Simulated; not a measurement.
Reactions of `CCOBCl`.

Gas-phase electronic energies from the program, PBE0-D4/def2-TZVP geometries. CCSD(T)/CBS is the MP2 limit (def2-TZVPP, def2-QZVPP) plus CCSD(T) − MP2 in def2-TZVPP, frozen cores. This one scheme is used for every species. DFT in def2-TZVPP. One conformer a species, not always the lowest.

| reaction | r2SCAN-D4 (kJ/mol) | CCSD/CBS(def2) (kJ/mol) | CCSD(T)/CBS(def2) (kJ/mol) |
| --- | --- | --- | --- |
| `CCOBCl` + fluoromethane → `FCBCl` + ethanol | 148 | 149 | 150 |
| `CCOBCl` + `C=N[SiH2]N` → `C=N[SiH2]NC` + `COBCl` | 54 | 54 | 54 |
| `CCOBCl` + `N=C=O` → `O=C=NBCl` + ethanol | 40 | 41 | 42 |
| `CCOBCl` + HCl → `ClBCl` + ethanol | 58 | 61 | 60 |
| `CCOBCl` + NH₃ → `NBCl` + ethanol | 11 | 12 | 13 |
| `CCOBCl` + `CNBCl` → `CCN(C)BCl` + `OBCl` | -21 | -23 | -26 |
| `CCOBCl` + `O[SiH2][SiH3]` → `[SiH3][SiH2]OBCl` + ethanol | 7 | 5 | 6 |
| `CCOBCl` + `N[SiH](N)O` → `CO[SiH](N)N` + `COBCl` | 69 | 71 | 72 |

Largest T1 diagnostic: 0.018, for `N=C=O`.

Wall-clock times of runs on species here: PBE0-D4/def2-TZVP vibrational analysis (16 runs), 1.5 s to 2.7 min each. They ran on 2 to 4 threads of various AMD EPYC, Arm Neoverse and Intel Xeon processors (where recorded). Some shared hosts; development build.
